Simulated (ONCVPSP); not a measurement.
# Varying the ONCV potential for Fm

Base potential:

```
Element                 : Fm (Z = 100)
Generator               : ONCVPSP 4.0.1
Type                    : optimised norm-conserving Vanderbilt (ONCV)
Functional              : LDA (Perdew-Zunger)
Relativity              : fully relativistic
Frozen core             : [Xe] 4f14 5d10
Valence charge          : 22
Reference configuration : 5f12 6s2 6p6 7s2
Partial waves           : 6s+7s: rc 2.15 bohr, ncon 4, nbas 7, qcut 6 1/bohr, 2 projectors; 6p: rc 2.60 bohr, ncon 5, nbas 8, qcut 5.4 1/bohr, 2 projectors, debl 3.5 Ha; d scattering state at 0.4 Ha: rc 2.30 bohr, ncon 4, nbas 9, qcut 4.6 1/bohr, 1 projector; 5f: rc 1.25 bohr, ncon 4, nbas 8, qcut 13.3 1/bohr, 2 projectors, debl 1.1 Ha
Local potential         : polynomial inside 1.10 bohr (lpopt 1, dvloc0 -1 Ha)
Core correction         : polynomial model core, fcfact 0.3
```

Open shells are filled in proportion to 2j + 1.

In the d channel the program set the typed energies aside and used 0.050 Ha (j = l + 1/2; the other j can differ).

Cutoffs, loose and tight: the cutoffs (Ha) at which the residual kinetic energy of the hardest occupied pseudo-wave falls to 1 and 0.1 mHa per electron. They do not see the model core or the augmentation charge, which bear on the density cutoff. Test errors are all-electron minus pseudo excitation energies from the reference, over the configurations 5f12 6s2 6p6 7s1; 5f12 6s2 6p6 7s0; 5f11 6s2 6p6 7s0; 5f12 6s2 6p6 6d1 7s0. A dash means not determined; rows that change the core or the reference have their own tests.

A true bound ghost makes a file unfit for plane-wave use even where its test errors are small: the radial tests pick states by their node count and pass the ghost by.

| change | outcome | cutoff, loose | cutoff, tight | bound ghosts | GHOST(+) flags above zero | largest test error (meV) |
| --- | --- | --- | --- | --- | --- | --- |
| base | generated, projector energies reset by the program | 71 Ha | 79 Ha | s | p3/2, p1/2 | -6.5 |
| f: rc 1.76 | generated, projector energies reset by the program | 54 Ha | 62 Ha | s | p3/2, p1/2 | +21 |
| core correction Teter function, fcfact 5.75, rcfact 1.35 | generated, projector energies reset by the program | 71 Ha | 79 Ha | s | p3/2, p1/2 | -6.5 |
| core [Xe] 4f14, valence charge 32; reference 5d10 5f12 6s2 6p6 7s2; waves now 6s+7s: rc 2.20 bohr, ncon 4, nbas 8, qcut 6.8 1/bohr, 2 projectors; 6p: rc 2.25 bohr, ncon 4, nbas 7, qcut 6.6 1/bohr, 2 projectors, debl 1 Ha; 5d: rc 1.25 bohr, ncon 3, nbas 7, qcut 11.5 1/bohr, 3 projectors, debl 3.2 Ha; 5f: rc 1.60 bohr, ncon 3, nbas 8, qcut 9.4 1/bohr, 2 projectors, debl 2.8 Ha; local potential polynomial inside 1.10 bohr (lpopt 3, dvloc0 0 Ha) | generated, projector energies reset by the program | 55 Ha | 61 Ha | s | p3/2 | 4 of 4 tests not solved or not reliable |
| f: qcut 14.5 | generated, projector energies reset by the program | 77 Ha | 87 Ha | s | p3/2, p1/2 | -6.4 |

(1) What comes out with this change to the base: s: ncon 5, nbas 8?

Answers

(1) outcome: generated, projector energies reset by the program; cutoff, loose: 71 Ha; cutoff, tight: 79 Ha; bound ghosts: s; GHOST(+) flags above zero: p3/2, p1/2; largest test error (meV): +7.3.

Timing: 6 timed runs behind this took 12 to 13 s of wall time each (median 13 s), on one thread (processor not recorded).
